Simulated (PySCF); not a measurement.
One of the candidates below gave these computed data.

All candidates are C5H9NO.

* Triplet: lowest triplet excitation (Tamm–Dancoff): 6.05 eV [TDA CAM-B3LYP/def2-SVPD]
* Polarisability: 69.8 au [CAM-B3LYP/def2-SVPD]
* UV, first state: lowest singlet excitation: 6.36 eV (195 nm, f = 0.001) [TDDFT CAM-B3LYP/def2-SVPD]
* UV, strongest line: among the 8 lowest singlet transitions: S8 at 8.94 eV (139 nm, f = 0.053) [TDDFT CAM-B3LYP/def2-SVPD]
* Rotational structure: rotational constants A, B, C: 4.566, 1.604, 1.603 GHz [GFN2-xTB]
* Dipole: 3.35 D [CAM-B3LYP/def2-SVPD]

The electronic properties come from PySCF, for the isolated species, density fitting. Levels stand in brackets. Geometry: GFN2-xTB; no solvent, vibrations or thermal averaging.

Problem. Which candidate is it?
A. `CN1CCCC1=O`
B. `CC/C=C/C(N)=O`
C. `CC(C)(C)N=C=O`

Solution. C. It is `CC(C)(C)N=C=O`. Numbering: `[CH3:1][C:2]([CH3:3])([CH3:4])[N:5]=[C:6]=[O:7]`. Its formula, C5H9NO, gives 2 degrees of unsaturation: 0 rings and 2 π bonds in the structure found. The optimised geometry has point group Cs and is an asymmetric top.

The others, at the same levels:
- `CC/C=C/C(N)=O` fails: its computed lowest singlet excitation is 4.94 eV (251 nm, f = 0.000) (against 6.36 eV), lowest triplet excitation (Tamm–Dancoff) is 3.94 eV (against 6.05 eV) and strongest line among the 8 lowest singlet transitions is S3 at 6.59 eV (188 nm, f = 0.364) (against S8 at 8.94 eV).
- `CN1CCCC1=O` fails: its computed lowest singlet excitation is 5.90 eV (210 nm, f = 0.001) (against 6.36 eV), lowest triplet excitation (Tamm–Dancoff) is 5.34 eV (against 6.05 eV) and strongest line among the 8 lowest singlet transitions is S4 at 7.19 eV (172 nm, f = 0.252) (against S8 at 8.94 eV).

Each candidate is one conformer, not necessarily the lowest. Dipoles, sizes and rotational constants follow the conformer. The torsions of the flexible species, by atom-mapped SMILES:
- `[CH3:1][C:2]([CH3:3])([CH3:4])[N:5]=[C:6]=[O:7]`: C1–C2–N5–C6 -61°
- `[CH3:1][CH2:2]/[CH:3]=[CH:4]/[C:5]([NH2:6])=[O:7]`: C1–C2–C3–C4 -120°, C3–C4–C5–N6 -179°, H–N6–C5–C4 1°, H–N6–C5–C4 180°

The conformers of `CN1CCCC1=O` aren't listed.

Cost: 3 timed runs behind this (TDDFT CAM-B3LYP/def2-SVPD; inputs of 16 atoms) took 38 to 52 s of wall time each, on one thread (processor not recorded).
